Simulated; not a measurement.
Results of a calculation; reference values are marked as such.
All-electron atom: Sm4+ in [Xe] 4f4.

Level of theory: scalar-relativistic Kohn-Sham, PBE, spin-polarised, spherical densities, point nucleus; open shells are filled with parallel spins first (spin-orbit coupling, left out, can overturn this in heavy ions) (a radial shooting solver on a logarithmic mesh with Libxc functionals).

Energy parts (hartree):
total: -10424.2886
kinetic: 11144.3384
electron-nucleus: -25269.1508
Hartree: 3934.1026
exchange-correlation: -233.5788

Orbitals (lengths in bohr, moments of r in powers of bohr; <r^-3> diverges for s and p1/2; r(max) is where P^2 peaks; r(90%) holds 90 % of the orbital's charge):
\begin{tabular}{lrrrrrr}
orbital & occ. & eigenvalue (hartree) & <r^4> & r(max) & <r^-3> & r(90%) \\ \hline
1s down & 1 & -1717.345 & 1.317e-06 & 0.01449 & - & 0.0411 \\
1s up & 1 & -1717.345 & 1.317e-06 & 0.01449 & - & 0.0411 \\
2s up & 1 & -282.2463 & 0.0002121 & 0.08215 & - & 0.150 \\
2s down & 1 & -282.2455 & 0.0002121 & 0.08215 & - & 0.150 \\
2p up & 3 & -251.9586 & 0.0001573 & 0.06636 & 10160 & 0.139 \\
2p down & 3 & -251.9581 & 0.0001573 & 0.06636 & 10160 & 0.139 \\
3s up & 1 & -63.43064 & 0.008336 & 0.2337 & - & 0.374 \\
3s down & 1 & -63.37547 & 0.008315 & 0.2336 & - & 0.374 \\
3p up & 3 & -53.96464 & 0.008725 & 0.2291 & 2100 & 0.379 \\
3p down & 3 & -53.90976 & 0.008698 & 0.2290 & 2103 & 0.379 \\
3d up & 5 & -41.14690 & 0.007049 & 0.1878 & 284.9 & 0.360 \\
3d down & 5 & -41.10467 & 0.007017 & 0.1877 & 285.4 & 0.360 \\
4s up & 1 & -14.20802 & 0.2048 & 0.5387 & - & 0.828 \\
4s down & 1 & -14.07314 & 0.2048 & 0.5386 & - & 0.828 \\
4p up & 3 & -11.08409 & 0.2665 & 0.5619 & 468.1 & 0.886 \\
4p down & 3 & -10.94991 & 0.2669 & 0.5617 & 467.6 & 0.886 \\
4d up & 5 & -6.69840 & 0.4172 & 0.5850 & 53.28 & 0.993 \\
4d down & 5 & -6.56561 & 0.4210 & 0.5847 & 53.15 & 0.995 \\
5s up & 1 & -3.22986 & 5.762 & 1.225 & - & 1.91 \\
5s down & 1 & -3.16292 & 5.999 & 1.234 & - & 1.93 \\
5p up & 3 & -2.40742 & 9.768 & 1.365 & 76.28 & 2.18 \\
5p down & 3 & -2.35745 & 10.24 & 1.378 & 73.20 & 2.21 \\
4f up & 4 & -1.95622 & 1.747 & 0.5943 & 7.446 & 1.40 \\
4f down & 0 & -1.83512 & 1.976 & 0.5957 & 7.294 & 1.44 \\
5d up & 0 & -1.36453 & 30.87 & 1.721 & 5.871 & 2.93 \\
5d down & 0 & -1.33919 & 32.73 & 1.745 & 5.569 & 2.97 \\
6s up & 0 & -1.15074 & 120.8 & 2.758 & - & 4.07 \\
6s down & 0 & -1.13804 & 125.2 & 2.785 & - & 4.11 \\
\end{tabular}

The highest occupied level is 4f up at -53.231 eV. For comparison, the ionisation energy in NIST's Atomic Spectra Database is 62.7 eV (semi-empirical). In exact Kohn-Sham theory the highest level is minus the ionisation energy, but local and semilocal functionals leave it too shallow, through self-interaction and a potential that decays too fast; potentials with the right tail come closer.

The run behind this took 0.39 s of wall time on one thread (processor not recorded).
